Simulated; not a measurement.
Reactions of CH₄MgS₂ (`C[S][Mg][SH]`).

Program: an electronic-structure code. Geometries: PBE0-D4/def2-TZVP. ΔE: electronic, gas phase. CCSD(T)/CBS adds triple-zeta CCSD(T) − MP2 to the extrapolated MP2 energy (def2 sets, frozen cores). This one scheme is used for every species. DFT in def2-TZVPP. B3LYP here is the variant with VWN-RPA as its local correlation; programs differ in this. def2 core potentials past Kr. For Ge, Mg, Se, Te outer-core shells are correlated without core-valence functions, which leaves a few kJ/mol of doubt a bond. Scalar relativity is left out up to krypton. One conformer a species, not always the lowest.

| reaction | B3LYP-D4 (eV) | r2SCAN-D4 (eV) | CCSD/CBS(def2) (eV) | MP2/CBS(def2) (eV) |
| --- | --- | --- | --- | --- |
| `C[S][Mg][SH]` + `F[SiH2][SiH](F)F` → `C[S][Mg][F]` + `F[SiH2][SiH](F)S` | 0.27 | 0.28 | 0.35 | 0.27 |
| `C[S][Mg][SH]` + `CSS` → `[SH][Mg][SH]` + `CSSC` | -0.36 | -0.39 | -0.35 | -0.39 |
| `C[S][Mg][SH]` + `ClB[TeH]` → `[SH][Mg][Cl]` + `CSB[TeH]` | -0.95 | -0.98 | -0.96 | -0.98 |
| `C[S][Mg][SH]` + `CNC` → `C[N](C)[Mg][SH]` + CH₃SH | 0.71 | 0.74 | 0.71 | 0.69 |
| `C[S][Mg][SH]` + `[SiH3]N[SiH2]Cl` → `CN([SiH3])[SiH2]Cl` + `[SH][Mg][SH]` | 0.06 | 0.08 | 0.08 | 0.09 |
| `C[S][Mg][SH]` + `O=C[SeH]` → `C[S][MgH]` + `O=C(S)[SeH]` | 1.47 | 1.51 | 1.66 | 1.60 |
| `C[S][Mg][SH]` + HCl → `[SH][Mg][Cl]` + CH₃SH | -0.90 | -0.91 | -0.91 | -0.88 |
| `C[S][Mg][SH]` + H₂O → `C[S][Mg][OH]` + H₂S | 0.12 | 0.17 | 0.14 | 0.15 |
| `C[S][Mg][SH]` + `C[O][GeH]([Cl])[S]C` → `C[S][Mg][S]C` + `C[O][GeH]([SH])[Cl]` | 0.23 | 0.24 | 0.23 | 0.25 |
| `C[S][Mg][SH]` + `NB(F)S` → `CSB(N)F` + `[SH][Mg][SH]` | -0.21 | -0.23 | -0.22 | -0.22 |

(1) Give the CCSD(T)/CBS values in the same order. (Best estimate.)

Largest T1 diagnostic: 0.015, for `O=C(S)[SeH]`.

Answers

(1) The program gave: 0.32, -0.36, -0.95, 0.70, 0.08, 1.60, -0.87, 0.16, 0.24, -0.22 eV.

Wall-clock times of runs on species here (2 to 13 atoms): PBE0-D4/def2-TZVPP single point (27 runs), 0.2 to 9.5 s each on 2 to 4 threads, plus one NVIDIA H100 GPU for one of the runs; PBE0-D4/def2-TZVP vibrational analysis (22 runs), 0.8 s to 9.3 min each on 2 to 4 threads. They ran on various AMD EPYC, Arm Neoverse and Intel Xeon processors (where recorded). Some hosts and some GPUs were shared with other jobs. The program was a development build.
